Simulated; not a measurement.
Relaxation path of CH7Si2 (intended: SMILES [SiH3][CH][SiH3]) (positions of Si1 and C2 exchanged). Method: PBE/def2-TZVP, unrestricted.

```xyz
10

Si     0.0752    -0.3587    -0.5397
C      1.6544     0.2120     0.2622
Si    -1.6849    -0.0656    -0.0136
H      2.7363    -0.7184    -0.0753
H      2.0169     1.5481    -0.2327
H      1.4939     0.2779     1.7151
H      0.1948    -0.9251    -1.4575
H     -2.4481    -1.3147    -0.1375
H     -2.3116     0.9367    -0.8894
H     -1.7270     0.4079     1.3683
```
Charge 0, spin multiplicity 2.

Energy above the end point at the optimiser's evaluations (trial steps that it rejected included):

(evaluation, kcal/mol): (1, 196.59); (2, 51.44); (3, 29.57); (4, 10.27); (5, 3.61); (6, 1.30); (7, 0.57); (8, 0.29); (9, 0.17); (10, 0.09); (11, 0.04); (12, 0.01); (13, 0.01); (14, 0.00); (15, 0.00); (16, 0.00); (17, 0.00)

Distances along the way (Å):

| evaluation | Si1–H4 | Si1–H5 | Si1–H6 | C2–Si3 |
|---|---|---|---|---|
| 1 | 2.73 | 2.74 | 2.74 | 3.36 |
| 4 | 2.45 | 2.54 | 2.51 | 3.60 |
| 7 | 2.50 | 2.52 | 2.51 | 3.64 |
| 10 | 2.50 | 2.51 | 2.51 | 3.59 |
| 13 | 2.50 | 2.51 | 2.50 | 3.59 |
| 17 | 2.50 | 2.50 | 2.51 | 3.59 |

Outcome: it rearranges, SMILES C[SiH][SiH3]; minimum (C1). The intended structure (SMILES [SiH3][CH][SiH3]) lies 15.8 kcal/mol higher at this level. <S²> = 0.75.
